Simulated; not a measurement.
Consider the ligand exchange at the Si–C bond: `N[SiH2]CF` + NH₃ → `N[SiH2]N` + `CF`.

Isolated molecules relaxed with PBE0-D4/def2-TZVP; ΔE leaves out vibrations. CCSD(T)/CBS is the MP2 limit (def2-TZVPP, def2-QZVPP) plus CCSD(T) − MP2 in def2-TZVPP, frozen cores. This one scheme is used for every species. Each species was taken in one conformer, which may not be the lowest.

```
    species  CCSD(T)/CBS(def2) energy (Eh)
`N[SiH2]CF`                     -485.25003
        NH₃                      -56.50880
 `N[SiH2]N`                     -402.15462
       `CF`                     -139.63461
```

(1) Work out ΔE.

Largest T1 diagnostic among the species: 0.011.

Answers

(1) ΔE = (-402.15462) + (-139.63461) − (-485.25003) − (-56.50880) = -0.03040 Eh = -0.83 eV.

From BLYP to BHLYP (50 % exact exchange), in def2-TZVPP and without D4, ΔE moves by −0.11 eV. Leaving LDA and LC-ωPBE aside and taking each functional with its dispersion term where it has one, the values, not all of them listed here, spread over 0.16 eV, from BHLYP-D4 to revPBE-D4. LDA lies −0.04 eV from PBE without D4.

Wall times of runs on species here (4 to 10 atoms): revPBE-D4/def2-TZVPP single point (4 runs), 0.55 to 2.1 s each; PBE0-D4/def2-TZVP vibrational analysis (4 runs), 7.5 s to 2.2 min each. They ran on 2 threads of AMD EPYC 7R13 or Arm Neoverse V2 (where recorded). Some hosts were shared with other jobs. The program was a development build.
